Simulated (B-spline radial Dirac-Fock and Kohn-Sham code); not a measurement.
## Compton profile of Np⁵⁴⁺

System: the Np⁵⁴⁺ ion, configuration 1s2 2s2 2p6 3s2 3p6 3d10 4s2 4p6 4d3.

Method: the impulse approximation on Dirac-Fock orbitals of the configuration average with a finite nucleus. Computed with a radial atomic solver. pz is in atomic units of momentum; subshell profiles are per electron, for a selection of subshells; open shells are spread over both j values by their weights.

```tsv
pz	J total	J 2p1/2	J 2p3/2	J 4s1/2	J 4d5/2
0	1.448	0.0126	0.0150	0.0977	0.0494
0.5	1.445	0.0126	0.0150	0.0964	0.0494
0.6	1.444	0.0126	0.0150	0.0958	0.0494
0.8	1.440	0.0126	0.0150	0.0943	0.0494
1	1.435	0.0126	0.0150	0.0925	0.0494
1.2	1.430	0.0126	0.0150	0.0902	0.0494
1.4	1.423	0.0126	0.0150	0.0877	0.0494
1.6	1.415	0.0126	0.0150	0.0848	0.0494
1.8	1.406	0.0126	0.0150	0.0817	0.0494
2	1.396	0.0126	0.0150	0.0783	0.0493
2.5	1.367	0.0126	0.0150	0.0692	0.0493
3	1.331	0.0126	0.0150	0.0597	0.0491
4	1.241	0.0126	0.0150	0.0415	0.0483
5	1.135	0.0126	0.0150	0.0273	0.0461
7	0.9131	0.0125	0.0149	0.0143	0.0368
10	0.6622	0.0124	0.0147	0.0127	0.0174
15	0.4285	0.0119	0.0137	0.00525	0.00362
20	0.2735	0.0109	0.0120	0.00157	0.00304
30	0.1190	0.00790	0.00758	0.00110	0.00138
40	0.05964	0.00501	0.00408	0.000317	0.000371
60	0.02013	0.00173	0.00101	4.51e-05	2.85e-05
100	0.004805	0.000243	8.09e-05	2.92e-05	< 1e-6
```

J(0) = 1.448. The 4p3/2 subshell gives the largest part, 18 %.

Mean momentum ⟨p⟩ by subshell (a.u.): 1s1/2 114, 2s1/2 40.4, 2p1/2 52.4, 2p3/2 41.9, 3s1/2 20.4, 3p1/2 24.2, 3p3/2 21.1, 3d3/2 25.2, 3d5/2 24.3, 4s1/2 12.3, 4p1/2 13.8, 4p3/2 12.7, 4d3/2 14.4, 4d5/2 14.0.
